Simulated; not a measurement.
Pr II, 58 electrons, occupied as [Xe] 4f4 (not the ground configuration). Calculated with a radial shooting solver on a logarithmic mesh with Libxc functionals: scalar-relativistic Kohn-Sham, Wu-Cohen GGA, spin-unpolarised, spherical densities, finite nucleus; Fermi nuclear charge, rms radius 4.8919 fm.

Normalised radial functions P(r) = r R(r), r in bohr:

r              4s       5s       6s
0.001354   0.1104   0.0446   0.0146
0.001835   0.1408   0.0568   0.0187
0.002507   0.1785   0.0721   0.0237
0.003398   0.2213   0.0893   0.0293
0.004642   0.2692   0.1087   0.0357
0.006291   0.3151   0.1271   0.0417
0.008595   0.3514   0.1418   0.0465
0.01165    0.3608   0.1455   0.0477
0.01591    0.3210   0.1293   0.0424
0.02157    0.2093   0.0841   0.0276
0.02946    0.0052   0.0014   0.0004
0.03993   -0.2604  -0.1058  -0.0348
0.05455   -0.5108  -0.2063  -0.0677
0.07393   -0.5724  -0.2291  -0.0751
0.101     -0.2841  -0.1089  -0.0355
0.1369     0.3072   0.1320   0.0437
0.187      0.8276   0.3323   0.1089
0.2535     0.6775   0.2404   0.0774
0.3463    -0.2766  -0.1738  -0.0596
0.4693    -1.2652  -0.5003  -0.1628
0.6411    -1.4520  -0.2817  -0.0791
0.8689    -0.8914   0.3773   0.1423
1.187     -0.3016   0.8984   0.2688
1.609     -0.0558   0.8822   0.1288
2.198     -0.0045   0.5135  -0.2056
2.979     -0.0001   0.1856  -0.4819
4.069     0.0000   0.0367  -0.5419
5.515     0.0000   0.0038  -0.3930
7.534     0.0000   0.0001  -0.1784
10.21     0.0000   0.0000  -0.0476
13.95      0.0000   0.0000  -0.0057

4s: eigenvalue -288.30 eV, 3 radial nodes at r = 0.0297, 0.118, 0.321 bohr, <r> = 0.623 bohr, 90 % of the charge inside 0.895 bohr. 5s: eigenvalue -41.273 eV, 4 radial nodes at r = 0.0296, 0.117, 0.308, 0.738 bohr, <r> = 1.53 bohr, 90 % of the charge inside 2.21 bohr. 6s (empty): eigenvalue -6.842 eV, 5 radial nodes at r = 0.0296, 0.117, 0.307, 0.720, 1.83 bohr, <r> = 4.32 bohr, 90 % of the charge inside 6.33 bohr.

Timing: the calculation behind this took 0.15 s on one thread (processor not recorded).
